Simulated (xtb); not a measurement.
Cl$_{4}$Fe, charge -2, singlet, geometry from GFN2-xTB of the parent state (such geometries of metal compounds can be far from the true shape) (a state made from the parent by changing its charge); GFN0-xTB in xtb 6.7.1.

Here is a job for xtb.
```
$ xtb mol.xyz --gfn 0 --chrg -2 --uhf 0 --json

# file mol.xyz
5

Fe    -0.00000000    -0.00000000    -0.00000000
Cl     1.71855113    -0.56358205    -1.20848796
Cl     0.65566275     0.46239914     2.02182572
Cl    -0.95592471     1.74942799    -0.87016982
Cl    -1.41828916    -1.64824508     0.05683206
```

Output, abridged:

```
   ID    Z sym.   atoms
    1   26 Fe     1
    2   17 Cl     2-5

           -------------------------------------------------
          |                Calculation Setup                |
           -------------------------------------------------

           -------------------------------------------------
          |                 G F N 0 - x T B                 |
           -------------------------------------------------

          ...................................................
          :                      SETUP                      :
          :.................................................:
          :  # basis functions                  50          :
          :  # atomic orbitals                  45          :
          :  # shells                           15          :
          :  # electrons                        38          :
          :  electronic temp.          300.0000000     K    :
          :  accuracy                    1.0000000          :
          :  -> integral cutoff          0.2500000E+02      :
          :  -> integral neglect         0.1000000E-07      :
          ...................................................

         :::::::::::::::::::::::::::::::::::::::::::::::::::::
         ::                     SUMMARY                     ::
         :::::::::::::::::::::::::::::::::::::::::::::::::::::
         :: total energy             -22.933438189506 Eh    ::
         :: gradient norm              0.087633610021 Eh/a0 ::
         :: HOMO-LUMO gap              0.000000002309 eV    ::
         ::.................................................::
         :: H0 energy                -20.610291784297 Eh    ::
         :: repulsion energy           0.006553403659 Eh    ::
         :: electrostat energy        -2.327210316371 Eh    ::
         :: -> Gsolv                   0.000000000000 Eh    ::
         ::    -> Gsasa                0.000000000000 Eh    ::
         ::    -> Gshift               0.000000000000 Eh    ::
         :: dispersion energy         -0.002489492497 Eh    ::
         :: short-range corr.          0.000000000000 Eh    ::
         :: add. restraining           0.000000000000 Eh    ::
         :: total charge              -2.000000000000 e     ::
         :::::::::::::::::::::::::::::::::::::::::::::::::::::

           -------------------------------------------------
          |                Property Printout                |
           -------------------------------------------------

    * Orbital Energies and Occupations

         #    Occupation            Energy/Eh            Energy/eV
      -------------------------------------------------------------
         1        2.0000           -0.9732205             -26.4827
       ...           ...                  ...                  ...
         7        2.0000           -0.4559960             -12.4083
         8        2.0000           -0.4528864             -12.3237
         9        2.0000           -0.4528864             -12.3237
        10        2.0000           -0.4528864             -12.3237
        11        2.0000           -0.4516848             -12.2910
        12        2.0000           -0.4516848             -12.2910
        13        2.0000           -0.4453516             -12.1186
        14        2.0000           -0.4336516             -11.8003
        15        2.0000           -0.4336516             -11.8003
        16        2.0000           -0.4336516             -11.8003
        17        2.0000           -0.3537161              -9.6251
        18        2.0000           -0.3537161              -9.6251
        19        0.6667           -0.3269490              -8.8967 (HOMO)
        20        0.6667           -0.3269490              -8.8967 (LUMO)
        21        0.6667           -0.3269490              -8.8967
        22                         -0.0575849              -1.5670
        23                         -0.0575849              -1.5670
        24                         -0.0575849              -1.5670
        25                         -0.0567047              -1.5430
        26                         -0.0546374              -1.4868
        27                         -0.0546374              -1.4868
        28                         -0.0546374              -1.4868
        29                         -0.0542929              -1.4774
        30                         -0.0542929              -1.4774
       ...                                ...                  ...
        45                          0.8235887              22.4110
      -------------------------------------------------------------
                  HL-Gap            0.0000000 Eh            0.0000 eV
             Fermi-level            0.0000000 Eh            0.0000 eV

     #   Z          covCN         q      C6AA      α(0)
     1  26 Fe       3.132     0.779   169.359    26.701
     2  17 Cl       0.783    -0.695   120.633    16.788
     3  17 Cl       0.783    -0.695   120.633    16.788
     4  17 Cl       0.783    -0.695   120.633    16.788
     5  17 Cl       0.783    -0.695   120.633    16.788

 Mol. C6AA /au·bohr⁶  :       3206.935723
 Mol. C8AA /au·bohr⁸  :     165563.229576
 Mol. α(0) /au        :         93.853907

Wiberg/Mayer (AO) data.
largest (>0.10) Wiberg bond orders for each atom

 ---------------------------------------------------------------------------
     #   Z sym  total        # sym  WBO       # sym  WBO       # sym  WBO
 ---------------------------------------------------------------------------
     1  26 Fe   2.367 --     3 Cl   0.592     4 Cl   0.592     2 Cl   0.592
                             5 Cl   0.592
     2  17 Cl   0.664 --     1 Fe   0.592
     3  17 Cl   0.664 --     1 Fe   0.592
     4  17 Cl   0.664 --     1 Fe   0.592
     5  17 Cl   0.664 --     1 Fe   0.592
 ---------------------------------------------------------------------------

Topologies differ in total number of bonds
Writing topology from bond orders to xtbtopo.mol

 dipole moment from electron density (au)
     X       Y       Z
  -0.0000   0.0000   0.0000  total (Debye):    0.000

           -------------------------------------------------
          | TOTAL ENERGY              -22.933438189506 Eh   |
          | GRADIENT NORM               0.087633610021 Eh/α |
          | HOMO-LUMO GAP               0.000000002309 eV   |
           -------------------------------------------------

normal termination of xtb
```
